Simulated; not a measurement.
Results at the PBE0-D4/def2-TZVP geometry: size of the dipole moment (B3LYP/def2-TZVPP) 1.66 D; HOMO energy (PBE/def2-TZVPP) -5.48 eV; HOMO–LUMO gap (ωB97M-V/def2-TZVPP) 8.37 eV.

Each molecule was computed in one conformer, which needn't be the lowest.

(1) Which molecule gave them?
A. `BN=CC`
B. `FB1SC1[SiH3]`
C. `N[SiH2][AlH][TeH]`
D. `C=C1[Se][SiH]1[SiH3]`

Answers

(1) C. The others give `BN=CC`: 2.72, -6.46, 11.76; `C=C1[Se][SiH]1[SiH3]`: 1.58, -5.41, 9.02; `FB1SC1[SiH3]`: 1.07, -6.38, 10.82.

B3LYP here is the variant with VWN-RPA as its local correlation; programs differ in this.

Wall time of a run on species here: PBE0-D4/def2-TZVP vibrational analysis, 1.7 min. It ran on 2 threads of Arm Neoverse V2. Shared host; development build.
